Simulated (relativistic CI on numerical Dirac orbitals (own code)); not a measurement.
**The 52-electron sequence from Cm44+ to Lr51+**

Computed by Dirac-Coulomb-Breit CI, orbitals from a KLI potential per configuration, QED by a radiative potential, unscaled Slater integrals (own radial code, finite nucleus).

CI space (outside the closed core [Kr] 4d10): 4f⁴5s², 4f⁶, 5s²5p⁴, 4f5s²5p³, 4f⁵5s. The list is cut by size and lacks configurations that can hold low levels.

Energies above each ion's lowest level, in eV. Levels are followed by their leading LS label, which can pass from one level to another where the coupling changes.

```
  Ion  4f⁶ ³P0  4f⁶ ⁵D1  4f⁶ ⁷F2  4f⁶ ³H6  4f⁶ ⁷F3
Cm44+        0   12.817   19.659   21.131   23.001
Bk45+        0   13.868   21.031   22.303   24.426
Cf46+        0    14.97   22.448   23.525    25.89
Es47+        0   16.126    23.91   24.799   27.395
Fm48+        0   17.337   25.419   26.127   28.943
Md49+        0   18.605   26.977    27.51   30.537
No50+        0   19.931   28.584   28.949    32.18
Lr51+        0   21.317   47.844   30.447   51.741
```

The lowest level keeps the configuration 4f⁶ and J = 0 throughout.

Between Z = 100 and 103 the energy of 4f⁶ ⁵D1 follows a local power law Z^7.0. For orientation: electrostatic splittings inside a shell grow about linearly with the screened charge, excitations that change n as its square, and fine structure as its fourth power; written in Z itself the exponents are larger, since the screened charge grows faster in proportion.

Cost: 8 timed runs behind this took 0.47 to 0.49 s of wall time each (median 0.47 s), on one thread (processor not recorded).
